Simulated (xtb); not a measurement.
Relaxation of F2H6Si3 (intended: SMILES F[SiH2][Si@@H](F)[SiH3]; bond Si3-F4 stretched by 0.9 A). Method: GFN2-xTB (xtb).

```bash
xtb start.xyz --gfn 2 --chrg 0 --uhf 0 --ohess vtight --cycles 600 --iterations 500
```

```xyz
11

F      1.401556     2.169889    -0.343017
Si    -0.087837     1.622381    -0.912987
Si    -0.214259    -0.590332    -0.646977
F      1.690424    -1.729580    -1.974353
Si    -0.005531    -1.076648     1.521646
H     -1.169968     2.265484    -0.153106
H     -0.220922     1.952851    -2.339458
H     -1.514189    -1.071895    -1.136956
H      1.293515    -0.586953     2.005745
H     -0.085522    -2.533033     1.707041
H     -1.087171    -0.422181     2.272396
```

Output:

```
   -------------------------------------------------
          |                Calculation Setup                |
           -------------------------------------------------

          program call               : xtb start.xyz --gfn 2 --chrg 0 --uhf 0 --ohess vtight --cycles 600 --iterations 500
          coordinate file            : start.xyz


molecular fragmentation (1/2 indicates fragments):
11121111111
# atoms in fragment 1/2:    10     1
 fragment masses (1/2) :      109.30       19.00
CMA distance (Bohr)    :   6.122
constraining FC (au)   :  0.0500

           -------------------------------------------------
          |                 G F N 2 - x T B                 |
           -------------------------------------------------

        Reference                      10.1021/acs.jctc.8b01176
      * Hamiltonian:
        H0-scaling (s, p, d)           1.850000    2.230000    2.230000
        zeta-weighting                 0.500000
      * Dispersion:
        s8                             2.700000
        a1                             0.520000
        a2                             5.000000
        s9                             5.000000
      * Repulsion:
        kExp                           1.500000    1.000000
        rExp                           1.000000
      * Coulomb:
        alpha                          2.000000
        third order                    shell-resolved
        anisotropic                    true
        a3                             3.000000
        a5                             4.000000
        cn-shift                       1.200000
        cn-exp                         4.000000
        max-rad                        5.000000


          ...................................................
          :                      SETUP                      :
          :.................................................:
          :  # basis functions                  44          :
          :  # atomic orbitals                  41          :
          :  # shells                           19          :
          :  # electrons                        32          :
          :  max. iterations                   500          :
          :  Hamiltonian                  GFN2-xTB          :
          :  restarted?                      false          :
          :  GBSA solvation                  false          :
          :  PC potential                    false          :
          :  electronic temp.          300.0000000     K    :
          :  accuracy                    1.0000000          :
          :  -> integral cutoff          0.2500000E+02      :
          :  -> integral neglect         0.1000000E-07      :
          :  -> SCF convergence          0.1000000E-05 Eh   :
          :  -> wf. convergence          0.1000000E-03 e    :
          :  Broyden damping             0.4000000          :
          :  net charge                          0          :
          :  unpaired electrons                  0          :
          ...................................................

 iter      E             dE          RMSdq      gap      omega  full diag
   1    -17.6574781 -0.176575E+02  0.693E+00    2.08       0.0  T
   2    -17.7176560 -0.601780E-01  0.400E+00    0.75       1.0  T
   3    -17.7621981 -0.445421E-01  0.359E+00    2.10       1.0  T
   4    -17.7964729 -0.342748E-01  0.191E+00    1.87       1.0  T
   5    -17.7989632 -0.249034E-02  0.102E+00    1.70       1.0  T
   6    -17.7997517 -0.788478E-03  0.497E-01    1.39       1.0  T
   7    -17.8005992 -0.847523E-03  0.196E-01    1.53       1.0  T
   8    -17.8007251 -0.125888E-03  0.804E-02    1.52       1.0  T
   9    -17.8007078  0.173463E-04  0.850E-02    1.48       1.0  T
  10    -17.8007372 -0.294579E-04  0.279E-02    1.50       1.1  T
  11    -17.8007368  0.378687E-06  0.220E-02    1.51       1.4  T
  12    -17.8007386 -0.177106E-05  0.107E-02    1.50       2.8  T
  13    -17.8007391 -0.488433E-06  0.241E-03    1.50      12.5  T
  14    -17.8007391 -0.334468E-07  0.752E-04    1.50      40.1  T
  15    -17.8007391 -0.223447E-08  0.209E-04    1.50     144.2  T

   *** convergence criteria satisfied after 15 iterations ***

         #    Occupation            Energy/Eh            Energy/eV
      -------------------------------------------------------------
         1        2.0000           -0.8662995             -23.5732
       ...           ...                  ...                  ...
        10        2.0000           -0.4597560             -12.5106
        11        2.0000           -0.4543916             -12.3646
        12        2.0000           -0.4386714             -11.9369
        13        2.0000           -0.3921818             -10.6718
        14        2.0000           -0.3811178             -10.3707
        15        2.0000           -0.3689663             -10.0401
        16        2.0000           -0.3688248             -10.0362 (HOMO)
[...]

Topologies differ in total number of bonds
Writing topology from bond orders to xtbtopo.mol

molecular dipole:
                 x           y           z       tot (Debye)
 q only:       -0.087      -0.236      -0.094
   full:       -0.026      -0.217      -0.114       0.627
molecular quadrupole (traceless):
                xx          xy          yy          xz          yz          zz
 q only:        0.712       4.564      -2.190      -2.956       3.675       1.479
  q+dip:       -0.727       5.614      -1.869      -3.612       5.018       2.595
   full:       -0.312       4.667      -1.850      -2.820       4.491       2.162

           -------------------------------------------------
          |                Geometry Summary                 |
           -------------------------------------------------

      molecular mass/u    :      128.3009469
   center of mass at/Å    :        0.2327465       0.1070665      -0.0726940
  moments of inertia/u·Å² :        0.1726638E+03   0.3506635E+03   0.4889864E+03
rotational constants/cm⁻¹ :        0.9763271E-01   0.4807353E-01   0.3447464E-01

 * 10 selected distances

     #   Z          #   Z                                           value/Å
     1   9 F        2  14 Si                                      1.6198226
     2  14 Si       3  14 Si                                      2.3065995
     3  14 Si       4   9 F                                       1.6317672
     3  14 Si       5  14 Si                                      2.3213281 (max)
     2  14 Si       6   1 H                                       1.4616500
     2  14 Si       7   1 H                                       1.4609256 (min)
     3  14 Si       8   1 H                                       1.4724010
     5  14 Si       9   1 H                                       1.4668899
     5  14 Si      10   1 H                                       1.4671631
     5  14 Si      11   1 H                                       1.4650210

 * 3 distinct bonds (by element types)

   Z      Z             #   av. dist./Å        max./Å        min./Å
   1 H   14 Si          6     1.4656751     1.4724010     1.4609256
   9 F   14 Si          2     1.6257949     1.6317672     1.6198226
  14 Si  14 Si          2     2.3139638     2.3213281     2.3065995

           -------------------------------------------------
          |               Frequency Printout                |
           -------------------------------------------------
 projected vibrational frequencies (cm⁻¹)
eigval :       -0.00    -0.00     0.00     0.00     0.00     0.00
eigval :       22.80    25.83    70.89   153.66   158.55   182.39
eigval :      371.61   387.32   438.46   448.27   514.77   582.69
eigval :      605.90   674.04   711.81   752.09   776.94   790.64
eigval :      797.51   805.44   814.41  2156.58  2226.57  2230.44
eigval :     2247.91  2255.96  2281.70
 reduced masses (amu)
   1: 23.28   2: 22.52   3: 22.44   4: 22.34   5: 23.15   6: 22.90   7:  5.96   8: 13.83
   9: 21.36  10: 20.49  11: 21.00  12: 21.39  13: 12.03  14: 14.04  15:  7.36  16:  7.45
  17: 22.39  18:  2.98  19:  5.14  20:  3.00  21:  3.84  22: 21.07  23:  8.02  24: 15.01
  25:  3.90  26:  3.80  27:  3.04  28:  1.86  29:  1.97  30:  1.73  31:  1.87  32:  2.14
  33:  1.59
 IR intensities (km·mol⁻¹)
   1:  0.03   2:  0.02   3:  0.02   4:  0.02   5:  0.02   6:  0.02   7:  0.89   8:  2.10
   9:  1.29  10: 15.74  11: 20.78  12:  1.95  13: 23.57  14: 10.25  15: 21.49  16: 43.93
  17:  8.48  18: 46.49  19:542.83  20:212.14  21:155.08  22:130.44  23:391.10  24:367.34
  25:174.76  26:116.96  27:220.71  28:204.66  29:335.17  30:154.65  31:290.55  32:548.75
  33:197.94
 Raman intensities (Ä⁴*amu⁻¹)
   1:  0.00   2:  0.00   3:  0.00   4:  0.00   5:  0.00   6:  0.00   7:  0.00   8:  0.00
   9:  0.00  10:  0.00  11:  0.00  12:  0.00  13:  0.00  14:  0.00  15:  0.00  16:  0.00
  17:  0.00  18:  0.00  19:  0.00  20:  0.00  21:  0.00  22:  0.00  23:  0.00  24:  0.00
  25:  0.00  26:  0.00  27:  0.00  28:  0.00  29:  0.00  30:  0.00  31:  0.00  32:  0.00
  33:  0.00
 output can be read by thermo (or use thermo option).
 writing <g98.out> molden fake output.
 recommended (thermochemical) frequency scaling factor: 1.0
           -------------------------------------------------
          |             Thermodynamic Functions             |
Molecule has no symmetry elements
It seems to be the C1 point group
           -------------------------------------------------

c1  symmetry found (for desy threshold:  0.10E+00) used in thermo

          ...................................................
          :                      SETUP                      :
          :.................................................:
          :  # frequencies                          27      :
          :  # imaginary freq.                       0      :
          :  linear?                             false      :
          :  only rotor calc.                    false      :
          :  symmetry                               c1      :
          :  rotational number                       1      :
          :  scaling factor                  1.0000000      :
          :  rotor cutoff                   50.0000000 cm⁻¹ :
          :  imag. cutoff                  -20.0000000 cm⁻¹ :
          :.................................................:

    mode    ω/cm⁻¹     T·S(HO)/kcal·mol⁻¹    T·S(FR)/kcal·mol⁻¹   T·S(vib)
   ------------------------------------------------------------------------
       1     22.80    -1.90037 (  4.15%)    -1.28851 ( 95.85%)    -1.31387
       2     25.83    -1.82649 (  6.65%)    -1.25160 ( 93.35%)    -1.28984
       3     70.89    -1.23093 ( 80.16%)    -0.95293 ( 19.84%)    -1.17577
       4    153.66    -0.78306 ( 98.89%)    -0.72385 (  1.11%)    -0.78240
       5    158.55    -0.76534 ( 99.02%)    -0.71457 (  0.98%)    -0.76484
       6    182.39    -0.68688 ( 99.44%)    -0.67309 (  0.56%)    -0.68680
   ------------------------------------------------------------------------

   temp. (K)  partition function   enthalpy   heat capacity  entropy
                                   cal/mol     cal/K/mol   cal/K/mol   J/K/mol
 298.15  VIB  0.474E+04             4322.377     24.313     27.363
         ROT  0.416E+06              888.752      2.981     28.691
         INT  0.197E+10             5211.130     27.294     56.054
         TR   0.141E+28             1481.254      4.968     40.442
         TOT                        6692.3838    32.2623    96.4969   403.7430

       T/K    H(0)-H(T)+PV         H(T)/Eh          T*S/Eh         G(T)/Eh
   ------------------------------------------------------------------------
    298.15    0.106650E-01    0.641682E-01    0.458488E-01    0.183194E-01
   ------------------------------------------------------------------------

         :::::::::::::::::::::::::::::::::::::::::::::::::::::
         ::                  THERMODYNAMIC                  ::
         :::::::::::::::::::::::::::::::::::::::::::::::::::::
         :: total free energy         -17.808205899225 Eh   ::
         ::.................................................::
         :: total energy              -17.826525313303 Eh   ::
         :: zero point energy           0.053503211255 Eh   ::
         :: G(RRHO) w/o ZPVE           -0.035183797177 Eh   ::
         :: G(RRHO) contrib.            0.018319414078 Eh   ::
         :::::::::::::::::::::::::::::::::::::::::::::::::::::

optimized geometry written to: xtbopt.xyz


           -------------------------------------------------
          | TOTAL ENERGY              -17.826525313303 Eh   |
          | TOTAL ENTHALPY            -17.762357109653 Eh   |
          | TOTAL FREE ENERGY         -17.808205899225 Eh   |
          | GRADIENT NORM               0.000233902597 Eh/α |
          | HOMO-LUMO GAP               3.707745496172 eV   |
           -------------------------------------------------
```

The run did not converge; its last values are not results. Cause: the optimiser ran out of steps.
